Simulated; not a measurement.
The oxygen ion O+, 7 electrons, occupied as [He] 2s2 2p3. Calculated with a radial shooting solver on a logarithmic mesh with Libxc functionals: Dirac Kohn-Sham, PBE, spin-unpolarised, spherical densities, finite nucleus; open shells fill j = l - 1/2 first; Fermi nuclear charge, rms radius 2.6991 fm.

X-ray form factor f0, the Fourier transform of the density (f0(0) = 7):

sin(theta)/lambda (1/angstrom)  f0 (electrons)
0.05                                     6.861
0.1                                      6.474
0.15                                     5.910
0.2                                      5.257
0.25                                     4.597
0.3                                      3.983
0.4                                      3.001
0.5                                      2.353
0.6                                      1.958
0.8                                      1.570
1                                        1.377
1.25                                     1.184
1.5                                      0.998
2                                        0.675

Time and hardware: the calculation behind this needed 0.04 s of wall time on one thread of Arm Neoverse V2. The host was shared with other jobs, which can slow a run.
